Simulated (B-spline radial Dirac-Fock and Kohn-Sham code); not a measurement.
**Electron momentum distribution of Cf⁶⁺: Compton profiles**

System: californium as Cf⁶⁺, configuration [Rn] 5f6.

The computed values come from a radial atomic solver: the impulse approximation on relativistic Hartree-Fock (Dirac-Fock) wave functions, averaged over the configuration. pz is in atomic units of momentum; subshell profiles are per electron, for a selection of subshells; open shells are spread over both j values by their weights.

```tsv
pz	J total	J 4d5/2	J 5f7/2	J 6s1/2	J 6p3/2
0	8.644	0.0548	0.134	0.449	0.340
0.2	8.600	0.0548	0.134	0.430	0.340
0.3	8.543	0.0548	0.134	0.407	0.339
0.4	8.459	0.0548	0.134	0.378	0.336
0.5	8.347	0.0548	0.134	0.344	0.329
0.6	8.207	0.0548	0.134	0.306	0.319
0.8	7.844	0.0548	0.134	0.229	0.286
1	7.402	0.0548	0.134	0.160	0.238
1.2	6.931	0.0548	0.133	0.108	0.183
1.4	6.482	0.0548	0.132	0.0732	0.130
1.6	6.085	0.0548	0.130	0.0544	0.0872
1.8	5.749	0.0548	0.126	0.0463	0.0564
2	5.464	0.0548	0.121	0.0442	0.0375
2.5	4.868	0.0546	0.104	0.0427	0.0228
3	4.294	0.0543	0.0831	0.0334	0.0221
4	3.221	0.0526	0.0440	0.0116	0.0132
5	2.512	0.0488	0.0197	0.00568	0.00466
7	1.836	0.0356	0.00366	0.00433	0.00235
10	1.185	0.0146	0.00205	0.000866	0.000936
15	0.5944	0.00276	0.00118	0.000528	0.000254
20	0.3430	0.00229	0.000400	0.000127	0.000156
30	0.1404	0.00115	3.87e-05	6.13e-05	2.03e-05
40	0.06855	0.000338	4.52e-06	2.49e-05	1.71e-05
60	0.02284	2.89e-05	< 1e-6	2.38e-06	6.63e-06
100	0.005622	< 1e-6	< 1e-6	1.57e-06	< 1e-6
```

J(0) = 8.644. The 6p3/2 subshell gives the largest part, 16 %.

Mean momentum ⟨p⟩ by subshell (a.u.): 1s1/2 127, 2s1/2 44.8, 2p1/2 57.8, 2p3/2 44.5, 3s1/2 21.9, 3p1/2 26.1, 3p3/2 22.1, 3d3/2 26.5, 3d5/2 25.4, 4s1/2 11.8, 4p1/2 13.3, 4p3/2 11.7, 4d3/2 13.2, 4d5/2 12.7, 4f5/2 14.0, 4f7/2 13.8, 5s1/2 6.08, 5p1/2 6.56, 5p3/2 5.80, 5d3/2 5.97, 5d5/2 5.76, 5f5/2 5.07, 5f7/2 4.97, 6s1/2 2.79, 6p1/2 2.91, 6p3/2 2.53.
